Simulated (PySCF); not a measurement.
Q: What does the GFN2-xTB structure of `[O-]/C=C\CC(F)(F)F` look like in three dimensions? (Charge -1.)

A: 
Z-matrix in Å and degrees, rows numbered from 1:
```
O 
C   1  1.2560
C   2  1.3635  1  128.45
C   3  1.4979  2  119.97  1     0.91
C   4  1.5084  3  112.80  2   120.63
F   5  1.3551  4  113.41  3    64.25
F   5  1.3720  4  112.98  3  -178.10
F   5  1.3406  4  115.43  3   -57.66
H   2  1.1263  1  117.94  3  -178.96
H   3  1.0802  2  121.83  1  -179.15
H   4  1.0931  3  106.62  2     1.91
H   4  1.1022  3  114.20  2  -118.98
```

The C–C distances run from 1.363 Å (C2=C3, drawn double in one of several resonance forms) to 1.508 Å (C4–C5, drawn single), a spread of 0.145 Å. C3 (carbon bonded to 2 C and H) is planar (angles 121.8°, 120.0° and 118.2°, sum 360.0°, 0.00 Å off the plane of its three neighbours). The C–F distances run from 1.341 Å (C5–F8, drawn single) to 1.372 Å (C5–F7, drawn single), a spread of 0.031 Å. Of the pairs four or more bonds apart, O1···H11 is among the closest relative to their van der Waals radii: 2.41 Å, 89 % of the sum of Bondi's values.

The geometry is computed with GFN2-xTB (gas phase).

Point group: C1 (no symmetry element, even within 0.4 Å). Stationary, but not proved a minimum. Torsions: C2–C3–C4–C5 121°.

One conformer stands for the species.

The TDDFT CAM-B3LYP/def2-SVPD run behind this (12 atoms in its input) took 64 s (wall time) on one thread (processor not recorded).
